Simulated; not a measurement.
Consider the ligand exchange at the Si–Se bond: `B[SiH](F)[SeH]` + NH₃ → `B[SiH](N)F` + H₂Se.

Isolated molecules relaxed with PBE0-D4/def2-TZVP; ΔE leaves out vibrations. CBS: MP2 limit from def2 TZ/QZ plus the TZ coupled-cluster correction, frozen cores. This one scheme is used for every species. DFT in def2-TZVPP. B3LYP here is the variant with VWN-RPA as its local correlation; programs differ in this. For Se outer-core shells are correlated without core-valence functions, which leaves a few kJ/mol of doubt a bond. Scalar relativity is left out up to krypton. Each species was taken in one conformer, which may not be the lowest. Close contacts that the SMILES don't draw, and that count in the energies: Se···B 2.25 Å in `B[SiH](F)[SeH]`.

`B[SiH](F)[SeH]`:

Z-matrix (Å, degrees):
```
B
Se 1 2.248
Si 1 1.929 2 69.6
H 1 1.198 2 103.2 3 110.2
H 1 1.192 2 109.2 3 -119.2
H 2 1.470 1 95.0 3 85.4
F 3 1.597 1 125.1 2 -94.7
H 3 1.480 1 127.9 2 90.8
```

NH₃:

Z-matrix (Å, degrees):
```
N
H 1 1.013
H 1 1.013 2 107.1
H 1 1.013 2 107.1 3 -114.5
```

`B[SiH](N)F`:

```xyz
9

B     0.306    0.438   -1.529
Si    0.010   -0.675    0.114
N    -0.166    0.419    1.407
F    -1.285   -1.595   -0.167
H     1.255    0.323   -2.247
H    -0.482    1.297   -1.804
H     1.077   -1.621    0.525
H     0.027    0.171    2.362
H    -0.742    1.242    1.339
```

H₂Se:

Z-matrix (Å, degrees):
```
Se
H 1 1.467
H 1 1.467 2 91.2
```

```tsv
level	ΔE (kJ/mol)	difference from CCSD(T)/CBS
PBE-D4	50.2	32.7
r2SCAN-D4	33.5	16.0
ωB97X-V	9.9	-7.6
ωB97M-V	18.1	0.6
B2PLYP	11.1	-6.4
PBE	46.8	29.3
r2SCAN	33.0	15.5
PBE0	34.4	16.9
B3LYP	7.7	-9.8
HF/def2-TZVPP	-49.3	-66.8
MP2/def2-TZVPP	26.4	8.9
CCSD(T)/def2-TZVPP	16.0	-1.5
MP2/def2-QZVPP	26.6	9.1
SCS-MP2/def2-QZVPP	9.6	-7.9
HF/CBS(def2)	-51.2	-68.7
MP2/CBS(def2)	27.9	10.4
CCSD(T)/CBS	17.5	0
```

Largest T1 diagnostic among the species: 0.012.

In def2-TZVPP, CCSD(T) changes the Hartree–Fock value by +65.3 kJ/mol (the triples alone add +11.4 kJ/mol) and MP2 changes it by +75.7 kJ/mol. The D4 term adds +5.9 kJ/mol with B3LYP and +2.9 kJ/mol with PBE0; it sums over pairs of atoms, weighted by their polarisabilities, and B3LYP, whose exchange is more repulsive, gets the larger term. From PBE to PBE0 (25 % exact exchange), in def2-TZVPP and without D4, ΔE moves by −12.4 kJ/mol.

CCSD(T)/CBS has its own doubt, a few kJ/mol and more with outer-core shells, so smaller differences from it don't rank the levels.

Wall times of runs on species here (3 to 9 atoms): PBE0-D4/def2-TZVPP single point (4 runs), 0.46 to 2.9 s each on 2 to 4 threads; B97M-V/def2-TZVPP single point (3 runs), 1.2 to 6.5 s each on 2 threads; wB97X-V/def2-TZVPP single point (4 runs), 1.3 to 7.5 s each on 2 to 4 threads; PBE0-D4/def2-TZVP vibrational analysis (3 runs), 4.5 to 87 s each on 2 threads; MP2/def2-QZVPP single point (2 runs), 16 to 18 s each on 2 to 4 threads; CCSD(T)/def2-TZVPP single point (4 runs), 1.4 to 95 s each on 2 to 4 threads. They ran on various AMD EPYC, Arm Neoverse and Intel Xeon processors. The hosts were shared, and the program was a development build.
